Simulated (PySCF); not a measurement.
The numbers are results of B3LYP-D3(BJ)/def2-TZVP // PBE-D3(BJ)/def2-SVP (PySCF 2.14.0), not measurements. Isolated molecules, 0 K electronic values unless said otherwise. One relaxed conformer stands for a flexible species; it need not be the lowest. B3LYP has the VWN-RPA correlation part, as in Gaussian. 

Reference species: [Zn(N(CH3)2)(SH)] (neutral, multiplicity 1).

```
Property               Value
-------------------  -------
HOMO–LUMO gap        4.81 eV
coordination number        2
```

Changed species: [Zn(N(CH3)2)2] (0 of 2 N(CH3)2 replaced by SH; the reference has 1 of 2 N(CH3)2 replaced by SH).

Q: Give the shifts of the HOMO–LUMO gap and coordination number.

A: the HOMO–LUMO gap rises by 0.18 eV, to 4.99 eV; the coordination number hardly moves.
